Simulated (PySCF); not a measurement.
These are PySCF with PBE-D3(BJ)/def2-TZVPD // PBE0-D3(BJ)/def2-TZVPD values and carry that method's errors. All species are isolated molecules in the gas phase. 

Reference species (SMILES): `[BH2-]` (near-degenerate triplet) (charge -1, multiplicity 3).

```
Quantity                        Result
-----------------------------  -------
highest occupied spin orbital  2.80 eV
```

Changed species: `[SiH3][BH-]` (lower triplet) (X = silyl, multiplicity 3; the reference has X = H, multiplicity 3).

**Question.** What does the change do to the highest occupied spin orbital?

**Answer.** the highest occupied spin orbital falls by 1.20 eV, to 1.60 eV. In both anions this level lies above zero: with PBE, largely through self-interaction error, the outermost electron is unbound and is held only by the finite basis. The two levels and the size of the shift therefore depend on the basis, and the levels are not electron detachment energies.
